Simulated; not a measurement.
A nudged elastic band was laid between two geometries of C₂H₈N₂Si (13 atoms, charge 0, multiplicity 1).

Computed with RKS BHLYP-D4/6-31G* in the program.

- movable images: 5
- climbing image: yes
- spring: 5.0 eV/Å²
- optimiser: quadratic models (default)
- start path: IDPP
- force threshold: 0.05 eV/Å
- iteration limit: 60
- end points: relaxed

Image 0:

```xyz
13
Properties=species:S:1:pos:R:3
N -1.108 1.141 -0.436
C -0.326 0.027 0.014
N -1.096 -1.103 0.483
C 0.795 -0.330 -0.965
Si 1.402 0.477 0.599
H -1.598 1.566 0.335
H -1.809 0.805 -1.085
H -1.407 -0.963 1.432
H -0.558 -1.954 0.468
H 0.786 0.234 -1.885
H 0.981 -1.385 -1.117
H 2.049 -0.404 1.585
H 1.910 1.854 0.588
```

Image 6:

```xyz
13
Properties=species:S:1:pos:R:3
N -1.306 1.019 -0.280
C -0.580 -0.099 -0.113
N -0.858 -0.863 0.957
C 0.403 -0.483 -1.060
Si 2.188 0.170 -0.224
H -1.694 1.480 0.522
H -1.016 1.637 -1.012
H -1.322 -0.445 1.741
H -0.136 -1.510 1.213
H 0.282 -0.006 -2.024
H 0.519 -1.553 -1.161
H 2.006 -0.748 0.987
H 1.535 1.366 0.467
```

Q: What changes between the two ends?

A: Bonds broken: C2–Si5. The height of N1 over the plane of its neighbours goes from -0.38 to 0.20 Å.

Q: Give the energies along the band, and the barrier.

A: The forces met the threshold. The highest image is number 2 of 0 to 6, 0.73 eV above the first end and 0.84 eV above the last; the last end lies 0.11 eV below the first. A vibrational analysis at the climbing image gives one clearly imaginary mode, 509i cm⁻¹: a first-order saddle point. The orbitals stay closed-shell, which can raise the energy where a bond breaks towards radicals; this wasn't checked here.

```json
{"image": "0", "path coordinate (Å)": "0.00", "energy (eV)": "0.00", "C2–Si5 (Å)": "1.88", "height of N1 over the plane of its neighbours (Å)": "-0.38"}
{"image": "1", "path coordinate (Å)": "0.51", "energy (eV)": "0.16", "C2–Si5 (Å)": "1.87", "height of N1 over the plane of its neighbours (Å)": "-0.38"}
{"image": "2", "path coordinate (Å)": "1.02", "energy (eV)": "0.73", "C2–Si5 (Å)": "2.18", "height of N1 over the plane of its neighbours (Å)": "-0.38"}
{"image": "3", "path coordinate (Å)": "1.58", "energy (eV)": "0.45", "C2–Si5 (Å)": "2.60", "height of N1 over the plane of its neighbours (Å)": "-0.34"}
{"image": "4", "path coordinate (Å)": "2.14", "energy (eV)": "0.30", "C2–Si5 (Å)": "2.70", "height of N1 over the plane of its neighbours (Å)": "-0.20"}
{"image": "5", "path coordinate (Å)": "2.70", "energy (eV)": "-0.01", "C2–Si5 (Å)": "2.77", "height of N1 over the plane of its neighbours (Å)": "0.13"}
{"image": "6", "path coordinate (Å)": "3.26", "energy (eV)": "-0.11", "C2–Si5 (Å)": "2.78", "height of N1 over the plane of its neighbours (Å)": "0.20"}
```

Q: What is the geometry of the highest image?

A: 
```xyz
13
Properties=species:S:1:pos:R:3
N -1.027 1.160 -0.382
C -0.318 -0.046 -0.119
N -1.014 -1.033 0.621
C 0.648 -0.448 -1.088
Si 1.790 0.349 0.269
H -1.205 1.679 0.461
H -1.926 0.926 -0.787
H -1.218 -0.731 1.560
H -0.515 -1.905 0.674
H 0.691 0.124 -2.002
H 0.861 -1.500 -1.212
H 1.710 -0.394 1.542
H 1.543 1.784 0.479
```

Q: What are the harmonic wavenumbers there?

A: 509i, 209, 249, 286, 319, 341, 462, 480, 596, 636, 659, 851, 901, 910, 944, 968, 1070, 1084, 1178, 1278, 1377, 1476, 1572, 1751, 1760, 2299, 2339, 3239, 3331, 3565, 3628, 3686, 3722 cm⁻¹.

The band took 12 iterations and roughly 5 core-minutes.

The run took 2.6 min on 2 threads of Arm Neoverse V2, on a shared host, peak memory 0.21 GiB.
